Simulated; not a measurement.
Ge(CF3)2Cl2 (GeC2Cl2F6). Total charge 0; singlet. Geometry r2SCAN-D4/def2-SVP, basis def2-TZVP.

```xyz
11

Ge   -0.6857    0.1470    0.2558
C     0.2528    1.2343   -1.1342
F    -0.5187    2.2306   -1.5791
F     0.5866    0.4587   -2.1767
F     1.3769    1.7624   -0.6287
C     0.4405   -1.3834    0.8751
F     1.6149   -0.9309    1.3398
F     0.6881   -2.2196   -0.1433
F    -0.1618   -2.0717    1.8492
Cl   -2.4864   -0.6301   -0.5884
Cl   -1.1073    1.4026    1.9305
```

```json
{"run": "A", "HOMO (eV)": "-7.94", "LUMO (eV)": "-2.37"}
{"run": "B", "HOMO (eV)": "-9.46", "LUMO (eV)": "-1.44"}
{"run": "C", "HOMO (eV)": "-11.68", "LUMO (eV)": "0.63"}
{"run": "D", "HOMO (eV)": "-8.33", "LUMO (eV)": "-2.16"}
{"run": "E", "HOMO (eV)": "-9.71", "LUMO (eV)": "-1.32"}
```

Q: The runs used PBE, PBE0, r2SCAN, r2SCAN0, ωB97M-V. Estimate which is which.

A: A PBE (0 % exact exchange); B PBE0 (25 % exact exchange); C ωB97M-V (range-separated); D r2SCAN (0 % exact exchange); E r2SCAN0 (25 % exact exchange). Exact exchange lowers occupied and raises empty levels; among semilocal functionals meta-GGAs tend to open the gap a little, and such runs are hard to tell apart. The gap grows from 5.57 eV (PBE) to 12.30 eV (ωB97M-V).

Run times: 5 timed runs behind this (inputs of 11 atoms) took 8 to 35 s of wall time each (median 17 s), on 4 threads of Arm Neoverse V2. For example: r2SCAN-D4/def2-TZVP single point, 15 s; wB97M-V/def2-TZVP single point, 35 s. This isn't a like-for-like benchmark. The hosts were shared, so the times are rough. The program was a development build.
